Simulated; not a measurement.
All-electron atom: Mt in [Rn] 5f14 6d6 7s2 7d1 (a chosen configuration; the ground configuration is not known). All-electron calculation, Dirac Kohn-Sham, B86b exchange with PBE correlation, spin-unpolarised, spherical densities, point nucleus; open shells fill j = l - 1/2 first. Program: a radial shooting solver on a logarithmic mesh with Libxc functionals.

Radial electron density D(r) = 4 pi r^2 rho(r):

```
   r/bohr * D(r) (the largest magnitude, 222, reaches the edge; | marks zero)
 0.002728 |                                    *
 0.003253 |                                        *
 0.003879 |                                           *
 0.004662 |                                              *
  0.00556 |                                               *
  0.00663 |                                               *
 0.007905 |                                             *
 0.009502 |                                           *
  0.01133 |                                        *
  0.01351 |                                       *
  0.01611 |                                        *
  0.01921 |                                           *
  0.02309 |                                                *
  0.02754 |                                                    *
  0.03284 |                                                     *
  0.03916 |                                                   *
  0.04669 |                                               *
  0.05612 |                                            *
  0.06692 |                                              *
   0.0798 |                                                    *
  0.09516 |                                                      *
   0.1135 |                                                 *
   0.1364 |                                        *
   0.1626 |                                     *
   0.1939 |                                        *
   0.2313 |                                         *
   0.2758 |                                  *
   0.3315 |                       *
   0.3953 |                 *
   0.4713 |                *
    0.562 |                *
   0.6702 |             *
   0.8056 |         *
   0.9606 |      *
    1.145 |    *
    1.366 |  *
    1.629 | *
    1.958 |*
    2.334 |*
    2.784 *
    3.319 *
     3.99 *
    4.758 *
    5.673 *
    6.765 *
    8.067 *
    9.697 *
    11.56 *
    13.79 *
    16.44 *
    19.61 *
    23.57 *
     28.1 *
```

D(r) has 6 maxima, at r = 0.00593, 0.0321, 0.0929, 0.220, 0.507, 9.32 bohr, and minima at 0.0140, 0.0566, 0.160, 0.439, 5.86 bohr, inside which lie 2.21, 10.60, 30.27, 63.67, 108.09 electrons.

Run time: the calculation behind this needed 0.28 s on one thread (processor not recorded).
